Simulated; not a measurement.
Reactions of AlFH5NOSi, SMILES `[NH2][Al]([F])[O][SiH3]`.

Isolated molecules relaxed with PBE0-D4/def2-TZVP; ΔE leaves out vibrations. CBS: MP2 limit from def2 TZ/QZ plus the TZ coupled-cluster correction, frozen cores. This one scheme is used for every species, atoms too. Functionals use def2-TZVPP. B3LYP here is the variant with VWN-RPA as its local correlation; programs differ in this. Open shells (•) are unrestricted, without spin–orbit coupling. Spin–orbit coupling would lower the free atoms: a little for Al, F, O, Si. One conformer a species, not always the lowest.

```tsv
reaction	CCSD(T)/CBS(def2) (kcal/mol)
`[NH2][Al]([F])[O][SiH3]` → Al• + F• + 5 H• + N• + O• + Si•	?
`[NH2][Al]([F])[O][SiH3]` + H–F → `[F][Al]([F])[O][SiH3]` + NH₃	-20.1
`[NH2][Al]([F])[O][SiH3]` + H₂ → `[F][AlH][O][SiH3]` + NH₃	16.6
`[NH2][Al]([F])[O][SiH3]` + CH₃SH → `C[S][Al]([NH2])[F]` + `O[SiH3]`	13.4
`[NH2][Al]([F])[O][SiH3]` + H₂O → `[OH][Al]([F])[O][SiH3]` + NH₃	-9.2
`[NH2][Al]([F])[O][SiH3]` + HCl → `[NH2][Al]([F])[Cl]` + `O[SiH3]`	?
`[NH2][Al]([F])[O][SiH3]` + `OC(O)(O)F` → `OC(O)(F)O[SiH3]` + `[NH2][Al]([OH])[F]`	6.2
`[NH2][Al]([F])[O][SiH3]` + NH₃ → `[NH2][Al]([NH2])[O][SiH3]` + H–F	23.5
`[NH2][Al]([F])[O][SiH3]` + H–F → `[NH2][Al]([F])[F]` + `O[SiH3]`	?
`[NH2][Al]([F])[O][SiH3]` + H₂S → `[NH2][Al]([SH])[O][SiH3]` + H–F	16.8
```

Question: Fill in the missing values. (Best estimate.)

Answer: the program gave: `[NH2][Al]([F])[O][SiH3]` → Al• + F• + 5 H• + N• + O• + Si•: +883.8 kcal/mol; `[NH2][Al]([F])[O][SiH3]` + HCl → `[NH2][Al]([F])[Cl]` + `O[SiH3]`: -0.5 kcal/mol; `[NH2][Al]([F])[O][SiH3]` + H–F → `[NH2][Al]([F])[F]` + `O[SiH3]`: -5.1 kcal/mol.

Largest T1 diagnostic: 0.018, for Al•.

Wall times of runs on species here (2 to 12 atoms): PBE0-D4/def2-TZVPP single point (20 runs), 0.05 to 4.8 s each; PBE0-D4/def2-TZVP vibrational analysis (18 runs), 0.15 s to 2.8 min each. They ran on 2 to 4 threads of various AMD EPYC, Arm Neoverse and Intel Xeon processors (where recorded). Some hosts were shared, and the program was a development build.
